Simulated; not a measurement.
Results at the PBE0-D4/def2-TZVP geometry: LUMO energy (ωB97M-V/def2-TZVPP) 1.37 eV; zero-point energy (PBE0-D4/def2-TZVP) 220.4 kJ/mol; size of the dipole moment (ωB97M-V/def2-TZVPP) 0.83 D.

Each molecule was computed in one conformer, which needn't be the lowest.

Problem. Which molecule gave them?
A. `N[SiH](N)N`
B. `CC(=O)O[Si](F)(Cl)Cl`
C. `C=C[SiH2][SiH3]`
D. `CO[SiH](O)[SiH3]`

Solution. C. The others give `N[SiH](N)N`: 2.45, 231.3, 1.12; `CO[SiH](O)[SiH3]`: 1.58, 237.9, 1.18; `CC(=O)O[Si](F)(Cl)Cl`: 1.72, 155.3, 2.81.

Wall times of runs on species here: PBE0-D4/def2-TZVP vibrational analysis (4 runs), 89 s to 4.1 min each. They ran on 2 to 4 threads of Arm Neoverse V1 (where recorded), plus one NVIDIA H100 GPU for one of the runs. Some shared hosts and GPUs; development build.
